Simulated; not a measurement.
Dispersion coefficients C6 (hartree bohr^6) between ground-configuration atoms and ions, from the Casimir-Polder integral (3/pi) of alpha_A(iw) alpha_B(iw). Calculated with a radial shooting solver on a logarithmic mesh with Libxc functionals: scalar-relativistic Kohn-Sham, LB94 model potential, spin-polarised, spherical densities, finite nucleus; open shells are filled with parallel spins first (spin-orbit coupling, left out, can overturn this in heavy ions); Fermi nuclear charge, rms radius of each element as measured or else 0.836 A^(1/3) + 0.57 fm. Response by self-consistent Sternheimer equations with the Hartree and adiabatic LDA kernel, the relativistic mass of each level held fixed and spin-orbit coupling left out. For heavy and open-shell atoms this level of theory can miss by tens of per cent.

C6       Rf   Yb3+    Ne+     Tc     Li     Ge
Rf    832.4
Yb3+  106.8  22.48
Ne+   32.96  7.163  2.290
Tc    728.9  90.43  27.83  639.7
Li    826.8  69.85  20.96  734.0   1188
Ge    505.2  64.59  19.89  442.6  483.3  308.5

Static polarisabilities (bohr^3): Rf ([Rn] 5f14 6d2 7s2) 70.01, Yb3+ ([Xe] 4f13) 4.470, Ne+ ([He] 2s2 2p5) 1.324, Tc ([Kr] 4d5 5s2) 61.00, Li ([He] 2s1) 149.9, Ge ([Ar] 3d10 4s2 4p2) 38.02. The combination rule 2 Ca Cb / ((alpha_b/alpha_a) Ca + (alpha_a/alpha_b) Cb) gives 739.6 for Tc-Li, against 734.0 from the integral.

Run times: 6 timed runs behind this needed 0.13 to 2.5 s of wall time each (median 0.98 s), on one thread (processor not recorded).
